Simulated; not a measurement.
Exchange energies: the exact (Fock) value of the Kohn-Sham orbitals and density-functional approximations, in hartree. Species: Tb4+ [Xe] 4f7; Lu2+ [Xe] 4f14 6s1; As4+ [Ar] 3d10 4s1; Ni17+ [Ne] 3s1; Mg [Ne] 3s2. All-electron calculation, non-relativistic Kohn-Sham, LDA (Slater exchange, Perdew-Wang correlation), spin-polarised, spherical densities, point nucleus. Program: a radial shooting solver on a logarithmic mesh with Libxc functionals. Every spin shell is full or empty, so the densities are truly spherical. Functionals are evaluated on that one density, not self-consistently.

[
 {"functional": "exact", "Tb4+": "-241.301", "Lu2+": "-282.045", "As4+": "-80.1222", "Ni17+": "-44.7786", "Mg": "-15.9138"},
 {"functional": "LDA", "Tb4+": "-231.17", "Lu2+": "-271.31", "As4+": "-75.562", "Ni17+": "-41.187", "Mg": "-14.563"},
 {"functional": "B88", "Tb4+": "-241.63", "Lu2+": "-282.90", "As4+": "-80.255", "Ni17+": "-44.709", "Mg": "-15.945"},
 {"functional": "PBE", "Tb4+": "-240.59", "Lu2+": "-281.71", "As4+": "-79.860", "Ni17+": "-44.439", "Mg": "-15.860"},
 {"functional": "PBEsol", "Tb4+": "-236.65", "Lu2+": "-277.35", "As4+": "-78.103", "Ni17+": "-43.161", "Mg": "-15.349"},
 {"functional": "RPBE", "Tb4+": "-240.95", "Lu2+": "-282.08", "As4+": "-80.096", "Ni17+": "-44.698", "Mg": "-15.968"},
 {"functional": "PW91", "Tb4+": "-241.56", "Lu2+": "-282.83", "As4+": "-80.206", "Ni17+": "-44.626", "Mg": "-15.925"},
 {"functional": "PW86", "Tb4+": "-240.78", "Lu2+": "-281.75", "As4+": "-80.260", "Ni17+": "-44.866", "Mg": "-16.051"},
 {"functional": "AM05", "Tb4+": "-231.79", "Lu2+": "-271.93", "As4+": "-75.978", "Ni17+": "-41.660", "Mg": "-14.752"},
 {"functional": "SOGGA", "Tb4+": "-236.63", "Lu2+": "-277.32", "As4+": "-78.086", "Ni17+": "-43.137", "Mg": "-15.341"},
 {"functional": "B86b", "Tb4+": "-241.51", "Lu2+": "-282.73", "As4+": "-80.255", "Ni17+": "-44.718", "Mg": "-15.966"},
 {"functional": "EV93", "Tb4+": "-240.47", "Lu2+": "-281.36", "As4+": "-80.303", "Ni17+": "-45.212", "Mg": "-16.221"},
 {"functional": "TPSS", "Tb4+": "-240.60", "Lu2+": "-281.55", "As4+": "-80.147", "Ni17+": "-44.789", "Mg": "-15.990"},
 {"functional": "SCAN", "Tb4+": "-241.70", "Lu2+": "-282.75", "As4+": "-80.359", "Ni17+": "-44.876", "Mg": "-15.973"},
 {"functional": "r2SCAN", "Tb4+": "-241.09", "Lu2+": "-282.07", "As4+": "-80.154", "Ni17+": "-44.744", "Mg": "-15.939"},
 {"functional": "Tao-Mo", "Tb4+": "-239.49", "Lu2+": "-280.30", "As4+": "-79.675", "Ni17+": "-44.586", "Mg": "-15.947"}
]

Cost: 5 timed runs behind this took 0.1 to 0.32 s of wall time each (median 0.17 s), on one thread (processor not recorded).
